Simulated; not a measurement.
Basis-set series for C$_{6}$H$_{16}$BN, SMILES `CC(C)B(N)C(C)C`. Charge 0, multiplicity 1. The structure was optimised at the PBE0-D4/def2-TZVP level. It is one conformer, not always the lowest.

```
functional       basis  functions  energy (Eh)  HOMO (eV)  LUMO (eV)
   PBE0-D4  def2-TZVPP        472   -317.67664      -7.47       0.83
   PBE0-D4  def2-QZVPP        936   -317.69503      -7.49       0.38
   ωB97M-V  def2-TZVPP        472   -317.87927      -9.74       2.16
   ωB97M-V  def2-QZVPP        936   -317.89711      -9.75       1.39
```

Question: Give the rows for def2-SVP. (Estimate.)

Answer: The calculation gave: 
```
functional     basis  functions  energy (Eh)  HOMO (eV)  LUMO (eV)
   PBE0-D4  def2-SVP        192   -317.33237      -7.40       1.23
   ωB97M-V  def2-SVP        192   -317.51393      -9.66       3.15
```

Positive LUMOs are unbound and depend on the basis.

Program: an electronic-structure code.

Wall times of runs on this molecule (24 atoms): PBE0-D4/def2-SVP single point, 3.4 s on 4 threads; PBE0-D4/def2-TZVP relaxation, 28 s on one NVIDIA H100 GPU, with 4 threads. The processor was AMD EPYC 7R13. The hosts and some GPUs were shared, and the program was a development build.
